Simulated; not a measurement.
Polarisabilities and homonuclear dispersion coefficients (atomic units). Code: a radial shooting solver on a logarithmic mesh with Libxc functionals. Model: scalar-relativistic Kohn-Sham, LDA (Slater exchange, VWN5 correlation), spin-polarised, spherical densities, finite nucleus; open shells are filled with parallel spins first (spin-orbit coupling, left out, can overturn this in heavy ions); Fermi nuclear charge, rms radius of each element as measured or else 0.836 A^(1/3) + 0.57 fm. Response by self-consistent Sternheimer equations with the Hartree and adiabatic LDA kernel, the relativistic mass of each level held fixed and spin-orbit coupling left out. For heavy and open-shell atoms this level of theory can miss by tens of per cent. "Uncoupled" leaves out the induced potential. Quadrupole and octupole values are given only where no p, d or f shell is open.

species     configuration  alpha1 (bohr^3)  alpha1, uncoupled  alpha2 (bohr^5)  alpha3 (bohr^7)     C6     C8  recommended alpha1
Md          [Rn] 5f13 7s2            105.2              184.1                -                -   1417      -          109 +/- 20
Ra2+                 [Rn]            13.76              23.40            68.01            653.9  123.3   3176                   -
At+              [Hg] 6p4            24.36              39.43                -                -  244.1      -                   -
Sr+              [Kr] 5s1            80.97              103.1             1612            14980  666.7  52520                   -
Be+              [He] 2s1            21.19              25.02            59.54            506.6  55.60   1153                   -
Np+      [Rn] 5f4 6d1 7s1            64.61              107.0                -                -      -      -                   -
Rh           [Kr] 4d8 5s1            51.31              86.63                -                -  453.2      -           66 +/- 10
N3+              [He] 2s2            2.102              3.953            1.489            3.113  2.058  11.38                   -
Tb3+             [Xe] 4f8            5.605              10.72                -                -  30.62      -                   -

Recommended values: Schwerdtfeger and Nagle, table of static dipole polarisabilities (2023 update), measured or computed.

Time and hardware: 9 timed runs behind this took 0.15 to 5.7 s of wall time each (median 1.6 s), on one thread (processor not recorded).
